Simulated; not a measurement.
Reaction (ligand exchange at the Si–C bond): `O[SiH](O)C[SiH](O)Cl` + HCl → `O[SiH](Cl)Cl` + `C[SiH](O)O`

Gas-phase electronic energies from the program, PBE0-D4/def2-TZVP geometries. CBS: MP2 limit from def2 TZ/QZ plus the TZ coupled-cluster correction, frozen cores. This one scheme is used for every species. DFT in def2-TZVPP. B3LYP here is the variant with VWN-RPA as its local correlation; programs differ in this. Each species was taken in one conformer, which may not be the lowest.

```csv
level,ΔE (kcal/mol)
r2SCAN-D4,-16.2
PBE0,-17.2
B3LYP,-19.2
HF/def2-TZVPP,-21.8
```

(1) What does CCSD(T)/CBS give? (Estimate.)

Largest T1 diagnostic among the species: 0.011.

Answers

(1) Computed: -15.5 kcal/mol. The listed levels differ from it by -0.7, -1.7, -3.7, -6.3 kcal/mol.

In def2-TZVPP, CCSD(T) changes the Hartree–Fock value by +7.1 kcal/mol (the triples alone add +0.9 kcal/mol) and MP2 changes it by +6.3 kcal/mol. The D4 term adds +3.8 kcal/mol with B3LYP and +2.2 kcal/mol with PBE0; it sums over pairs of atoms, weighted by their polarisabilities, and B3LYP, whose exchange is more repulsive, gets the larger term.

CCSD(T)/CBS has its own doubt, a few kJ/mol and more with outer-core shells, so smaller differences from it don't rank the levels.

Wall times of runs on species here (2 to 14 atoms): PBE0-D4/def2-TZVPP single point (4 runs), 0.2 to 9.5 s each on 2 threads, plus one NVIDIA H100 GPU for one of the runs; PBE0-D4/def2-TZVP vibrational analysis (2 runs), 1.5 s to 1.9 min each on 2 threads. The processor was AMD EPYC 7R13 (where recorded). Some hosts and some GPUs were shared with other jobs. The program was a development build.
